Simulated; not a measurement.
Reactions of C₂H₉NSi₂, SMILES `C=N[SiH](C)[SiH3]`.

Isolated molecules relaxed with PBE0-D4/def2-TZVP; ΔE leaves out vibrations. CBS: MP2 limit from def2 TZ/QZ plus the TZ coupled-cluster correction, frozen cores. This one scheme is used for every species. Functionals use def2-TZVPP. B3LYP here is the variant with VWN-RPA as its local correlation; programs differ in this. def2 core potentials past Kr. For Br, Ga, Ge, I, Sb outer-core shells are correlated without core-valence functions, which leaves a few kJ/mol of doubt a bond. Scalar relativity is left out up to krypton. One conformer a species, not always the lowest. Close contacts that the SMILES don't draw, and that count in the energies: H···Al 1.96 Å in `C[SiH]([SiH3])[S][AlH2]`.

| reaction | r2SCAN-D4 (kJ/mol) | B3LYP-D4 (kJ/mol) | PBE0-D4 (kJ/mol) | PBE-D4 (kJ/mol) |
| --- | --- | --- | --- | --- |
| `C=N[SiH](C)[SiH3]` + `[AlH2][SH]` → `C[SiH]([SiH3])[S][AlH2]` + `C=N` | -41 | -27 | -46 | -46 |
| `C=N[SiH](C)[SiH3]` + BH₃ → `B[SiH](C)N=C` + SiH₄ | 16 | 16 | 18 | 17 |
| `C=N[SiH](C)[SiH3]` → `C=N[SiH2]C` + `[SiH2]` | 256 | 230 | 252 | 248 |
| `C=N[SiH](C)[SiH3]` → `C/C([SiH3])=N\[SiH3]` | 42 | 37 | 46 | 45 |
| `C=N[SiH](C)[SiH3]` + `[CH3][SbH2]` → `C[SiH]([SiH3])[SbH2]` + `C=NC` | 20 | 23 | 11 | 10 |
| `C=N[SiH](C)[SiH3]` + HCl → `C=N[SiH](C)Cl` + SiH₄ | -123 | -123 | -114 | -108 |
| `C=N[SiH](C)[SiH3]` + `O[SiH](F)I` → `C[SiH]([SiH3])I` + `C=N[SiH](O)F` | -24 | -24 | -25 | -20 |
| `C=N[SiH](C)[SiH3]` + `S[CH2][GeH3]` → `[SiH3]S[CH2][GeH3]` + `C=N[SiH2]C` | -57 | -57 | -52 | -47 |
| `C=N[SiH](C)[SiH3]` + `[OH][GaH][Br]` → `C=N[SiH2]C` + `[SiH3][O][GaH][Br]` | -94 | -101 | -84 | -73 |
| `C=N[SiH](C)[SiH3]` + `OB(O)Cl` → `C=N[SiH]([SiH3])Cl` + `CB(O)O` | -20 | -24 | -20 | -21 |

Give the CCSD(T)/CBS values in the same order. (Best estimate.)

The program gave: -38, 15, 231, 40, 23, -124, -29, -61, -103, -24 kJ/mol.

Largest T1 diagnostic: 0.014, for `[SiH2]`.

Wall times of runs on species here (2 to 14 atoms): PBE-D4/def2-TZVPP single point (25 runs), 0.25 to 8.5 s each on 2 to 4 threads; B3LYP-D4/def2-TZVPP single point (25 runs), 0.25 to 14 s each on 2 to 4 threads; PBE0-D4/def2-TZVP relaxation (25 runs), 0.65 s to 6.6 min each on 2 to 4 threads; CCSD(T)/def2-TZVPP single point (25 runs), 0.25 s to 22 min each on 2 to 4 threads, plus one NVIDIA H100 GPU for one of the runs. They ran on various Arm Neoverse and Intel Xeon processors (where recorded). Some hosts and some GPUs were shared, so the times are rough. The program was a development build.
